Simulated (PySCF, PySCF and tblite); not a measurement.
A run on one conformer of tert-butylbenzene, C10H14, numbered as in [CH3:1][C:2]([CH3:3])([CH3:4])[c:5]1[cH:6][cH:7][cH:8][cH:9][cH:10]1, from an ensemble study. The sound level was PBE0/pcSseg-1 (IEF-PCM, chloroform) on GFN2-xTB geometries.

Input:

```
{"job": {"xc": "PBE0", "basis": "pcSseg-1", "scf": {"max_cycle": 83}, "kind": "nmr", "pop": false}, "charge": 0, "multiplicity": 1}
C     -0.820281     0.856771    -0.030898
C     -0.592645     0.083379     0.047164
C     -0.912122    -0.205529     0.735650
C     -0.884287    -0.330877    -0.587569
C      0.206769    -0.005015     0.072434
C      0.494073    -0.680047     0.142141
C      1.216950    -0.786039     0.167514
C      1.674674    -0.216271     0.123463
C      1.398537     0.457126     0.054127
C      0.673539     0.561041     0.028948
H     -0.618389     1.084119    -0.519328
H     -1.395012     0.886422    -0.045928
H     -0.638268     1.172564     0.414256
H     -1.483445    -0.135787     0.734018
H     -0.799642    -0.765374     0.800580
H     -0.695019     0.075691     1.188568
H     -0.647438    -0.138783    -1.075776
H     -1.454898    -0.264329    -0.622808
H     -0.771452    -0.892521    -0.541604
H      0.150199    -1.134908     0.177777
H      1.424029    -1.316151     0.221923
H      2.240007    -0.297088     0.143074
H      1.748810     0.907656     0.019085
H      0.479102     1.094402    -0.025465
```

Command: OMP_NUM_THREADS=1 python ens_run.py task.json out

Output:

```
final grid: 187288 points
cycle   1  E = -361.1419387383  dE =  4.874e+01  |g| = 5.514e+00  |ddm| = 1.556e+02
cycle   2  E = -313.1273554805  dE =  4.801e+01  |g| = 1.545e+01  |ddm| = 4.078e+03
cycle   3  E = -365.0679680828  dE = -5.194e+01  |g| = 1.254e+00  |ddm| = 4.093e+03
cycle   4  E = -365.2377845407  dE = -1.698e-01  |g| = 9.251e-01  |ddm| = 5.120e+01
cycle   5  E = -365.3469951228  dE = -1.092e-01  |g| = 1.966e-01  |ddm| = 1.724e+01
cycle   6  E = -365.3517519985  dE = -4.757e-03  |g| = 5.662e-02  |ddm| = 2.733e+00
cycle   7  E = -365.3521359109  dE = -3.839e-04  |g| = 1.786e-02  |ddm| = 9.204e-01
cycle   8  E = -365.3521777608  dE = -4.185e-05  |g| = 2.898e-03  |ddm| = 3.133e-01
cycle   9  E = -365.3521789433  dE = -1.182e-06  |g| = 4.329e-04  |ddm| = 8.493e-02
cycle  10  E = -365.3521789711  dE = -2.781e-08  |g| = 1.259e-04  |ddm| = 1.737e-02
cycle  11  E = -365.3521789739  dE = -2.828e-09  |g| = 4.576e-05  |ddm| = 7.202e-03
cycle  12  E = -365.3521789744  dE = -4.318e-10  |g| = 1.510e-05  |ddm| = 2.752e-03
converged SCF energy = -365.3521789744

GIAO shielding tensors (ppm)
atom      isotropic    diamagn.    paramagn.     s11        s22        s33       span
  0 C      124.385     180.359     -55.975     79.410    109.474    184.271    104.861
  1 C      222.240      92.566     129.674    179.506    227.725    259.490     79.985
  2 C      159.929     209.496     -49.568     92.979    166.857    219.950    126.971
  3 C      159.902     203.623     -43.722     92.912    166.851    219.942    127.029
  4 C      -38.190     -38.838       0.648   -156.159   -141.249    182.837    338.995
  5 C       -0.669     270.215    -270.884   -109.693    -46.387    154.072    263.764
  6 C       15.193     236.916    -221.723   -111.406     24.044    132.942    244.348
  7 C       36.780     315.802    -279.022   -106.792     89.377    127.756    234.548
  8 C        3.718     245.516    -241.798   -119.395    -10.434    140.984    260.380
  9 C       43.725     286.822    -243.097    -46.770     38.532    139.411    186.181
 10 H       55.220      40.593      14.628     48.198     56.705     60.758     12.559
 11 H       55.015      56.002      -0.987     45.200     56.973     62.873     17.673
 12 H       55.220      44.063      11.157     48.201     56.693     60.766     12.565
 13 H       55.520      61.371      -5.851     47.053     55.984     63.522     16.469
 14 H       51.266      46.421       4.845     44.402     48.009     61.387     16.984
 15 H       53.386      46.429       6.958     42.624     55.536     61.999     19.375
 16 H       53.380      39.356      14.024     42.608     55.536     61.996     19.388
 17 H       55.519      58.891      -3.372     47.058     55.986     63.514     16.457
 18 H       51.261      42.349       8.912     44.394     48.005     61.384     16.990
 19 H       33.509      58.733     -25.224     -3.765     43.418     60.873     64.638
 20 H       34.039      68.177     -34.138      9.029     40.404     52.685     43.656
 21 H       32.880      93.152     -60.273     11.159     38.518     48.963     37.805
 22 H       32.228      61.803     -29.575      5.653     38.437     52.595     46.941
 23 H       36.983      76.358     -39.375      7.502     46.983     56.464     48.962
```

Question: What is wrong with this calculation?

Answer: The setting at fault: coordinates scaled (wrong unit or factor). (The solvent model also differs from the sound level's.) The run converged.

Time and hardware: 3 timed runs behind this (inputs of 24 atoms) needed 59 to 67 s of wall time each, on one thread of Arm Neoverse V2. For example: PBE0/pcSseg-1 NMR shielding in PySCF, 67 s. The hosts were shared with other jobs.
